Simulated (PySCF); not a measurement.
Lewis adducts of Ga(Cl)3. Gas-phase values, no solvent. One relaxed conformer stands for each flexible species; it need not be the lowest. Strings in code marks are SMILES.

Calculation: PBE-D3(BJ)/def2-TZVP // PBE-D3(BJ)/def2-SVP run with PySCF 2.14.0. All candidates: neutral, multiplicity 1. Excitations are Tamm–Dancoff values on a coarser integration grid. The basis has no diffuse functions, so Rydberg states are missing or too high.

The S1 excitation (TDA) comes out as 5.03 eV and the LUMO comes out as -3.14 eV. The HOMO–LUMO gap is 4.87 eV.

Q: Which member has these values?
A. [Ga(Cl)3(pyridine)]
B. [Ga(Cl)3(NH3)]
C. [Ga(Cl)3(O(CH3)2)]
D. `[Cl][Ga]([Cl])[Cl]`

A: D, `[Cl][Ga]([Cl])[Cl]`. The others give [Ga(Cl)3(pyridine)]: 3.45 eV, -3.46 eV, 3.44 eV; [Ga(Cl)3(O(CH3)2)]: 5.51 eV, -1.91 eV, 5.37 eV; [Ga(Cl)3(NH3)]: 5.51 eV, -1.77 eV, 5.41 eV
